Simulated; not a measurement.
Reactions of C2H6GeO, SMILES `C=[CH][GeH2][OH]`.

Gas-phase electronic energies from the program, PBE0-D4/def2-TZVP geometries. CCSD(T)/CBS is the MP2 limit (def2-TZVPP, def2-QZVPP) plus CCSD(T) − MP2 in def2-TZVPP, frozen cores. This one scheme is used for every species. DFT in def2-TZVPP. Elements past krypton have def2 core potentials. For Ge, Te outer-core shells are correlated without core-valence functions, which leaves a few kJ/mol of doubt a bond. Scalar relativity is left out up to krypton. One conformer a species, not always the lowest.

```json
{"reaction": "`C=[CH][GeH2][OH]` + SiH₄ → `C=[CH][GeH2][SiH3]` + H₂O", "CCSD(T)/CBS(def2) (kJ/mol)": "6"}
{"reaction": "`C=[CH][GeH2][OH]` + `NCF` → `[OH][GeH2][NH]CF` + ethylene", "CCSD(T)/CBS(def2) (kJ/mol)": "-29"}
{"reaction": "`C=[CH][GeH2][OH]` + `C[SiH2]N` → `C=CN[SiH2]C` + `[OH][GeH3]`", "CCSD(T)/CBS(def2) (kJ/mol)": "34"}
{"reaction": "`C=[CH][GeH2][OH]` + `ClB[TeH]` → `[OH][GeH2][TeH]` + `C=CBCl`", "CCSD(T)/CBS(def2) (kJ/mol)": "?"}
{"reaction": "`C=[CH][GeH2][OH]` → `O=C[CH2][GeH3]`", "CCSD(T)/CBS(def2) (kJ/mol)": "45"}
{"reaction": "`C=[CH][GeH2][OH]` + `[F][GeH3]` → `[OH][GeH2][GeH2][F]` + ethylene", "CCSD(T)/CBS(def2) (kJ/mol)": "-26"}
{"reaction": "`C=[CH][GeH2][OH]` + fluoromethane → `C=[CH][GeH2][CH2]F` + H₂O", "CCSD(T)/CBS(def2) (kJ/mol)": "?"}
{"reaction": "`C=[CH][GeH2][OH]` → `[GeH3][CH]1CO1`", "CCSD(T)/CBS(def2) (kJ/mol)": "165"}
{"reaction": "`C=[CH][GeH2][OH]` + `FC[NH][AlH2]` → `[OH][GeH2][NH]CF` + `C=[CH][AlH2]`", "CCSD(T)/CBS(def2) (kJ/mol)": "?"}
{"reaction": "`C=[CH][GeH2][OH]` + CH₃NH₂ → `C[NH][GeH2][OH]` + ethylene", "CCSD(T)/CBS(def2) (kJ/mol)": "-27"}
```

Fill in the missing values. (An estimate is asked.)

The calculation gave: `C=[CH][GeH2][OH]` + `ClB[TeH]` → `[OH][GeH2][TeH]` + `C=CBCl`: -43.4 kJ/mol; `C=[CH][GeH2][OH]` + fluoromethane → `C=[CH][GeH2][CH2]F` + H₂O: +51.3 kJ/mol; `C=[CH][GeH2][OH]` + `FC[NH][AlH2]` → `[OH][GeH2][NH]CF` + `C=[CH][AlH2]`: +57.1 kJ/mol.

Largest T1 diagnostic: 0.014, for `ClB[TeH]`.

Wall times of runs on species here (3 to 14 atoms): PBE0-D4/def2-TZVPP single point (23 runs), 0.2 to 3.7 s each on 2 to 4 threads, plus one NVIDIA H100 GPU for one of the runs; CCSD(T)/def2-TZVPP single point (23 runs), 0.3 s to 5.8 min each on 2 to 4 threads, plus one NVIDIA H100 GPU for one of the runs. They ran on various AMD EPYC, Arm Neoverse and Intel Xeon processors (where recorded). Some hosts and some GPUs were shared, and the program was a development build.
